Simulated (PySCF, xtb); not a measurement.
trans-dichloroethylene cation (C2H2Cl2), SMILES Cl/C=C/Cl (connectivity only; charge and spin as stated), charge +1, multiplicity 2.

Harmonic wavenumbers (cm⁻¹) from xtb with GFN2-xTB at its own minimum, in rising order: 166, 232, 343, 778, 827, 866, 870, 1149, 1207, 1376, 2984, 2993.

What does PBE0-D3(BJ)/def2-SVP run with PySCF 2.14.0 give at its own minimum? (The exact figures need the calculation; the answer reports its results.)

168, 248, 371, 845, 872, 967, 989, 1247, 1269, 1505, 3200, 3204. Paired by order, the mean absolute difference is 91 cm⁻¹ and the zero-point energies are 19.7 and 21.3 kcal/mol.
